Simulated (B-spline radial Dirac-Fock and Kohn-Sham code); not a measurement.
**Bh⁵⁺ 4p1/2: cross section and angular parameters**

System: Bh⁵⁺ in the configuration [Rn] 5f14 6d2 (predicted ground configuration); threshold 2351.1 eV (orbital energy of the model). Method: Dirac-Hartree-Slater photoionisation with a Latter tail; cross sections with all multipoles, angular parameters from the dipole term and its interference with E2. Computed with a B-spline atomic structure program.

Input file task.json (cfg lists n, l and occupation; rrms is the nuclear radius in fm):

```json
{"items": [{
  "Z": 107,
  "q": 5,
  "cfg": [[1, 0, 2], [2, 0, 2], [2, 1, 6], [3, 0, 2], [3, 1, 6], [3, 2, 10], [4, 0, 2], [4, 1, 6], [4, 2, 10], [4, 3, 14], [5, 0, 2], [5, 1, 6], [5, 2, 10], [5, 3, 14], [6, 0, 2], [6, 1, 6], [6, 2, 2]],
  "A": 270,
  "rrms": 5.9733,
  "do": "xps",
  "hv": [50.7, 88.9, 100, 112.0, 130.0, 182.0, 200, 233.0, 276.0, 300, 381.0, 459.0, 486.0, 1140.0, 1180.0, 1253.6, 1486.9, 2000, 2030.0, 2330.0, 2984.4, 3290.0, 4680.0, 5480.0, 5560.0, 6620.0, 8290.0, 9251.7, 11600.0]
}]}
```

Launch: `python xray2_run.py task.json out`

For linearly polarised light dσ/dΩ = σ/(4π) [1 + β P₂(cos θ) + (δ + γ cos²θ) sin θ cos φ], with θ from the polarisation vector and φ the angle between the beam and the projection of the electron momentum on the plane normal to the polarisation.

```csv
hν (eV),σ (kb),β,γ,δ
2984.4,8.91,0.569,0.948,0.137
3290,?,?,?,?
4680,6.85,1.382,0.903,-0.020
5480,5.91,1.499,0.650,-0.027
5560,5.82,1.507,0.628,-0.028
6620,4.79,1.587,0.377,-0.029
8290,3.55,1.645,0.144,-0.027
9251.7,3.03,1.661,0.077,-0.025
11600,2.14,1.674,0.039,-0.022
```

Question: Give the values at 3290 eV.

Answer: σ = 8.65 kb, β = 0.846, γ = 1.156, δ = 0.069.
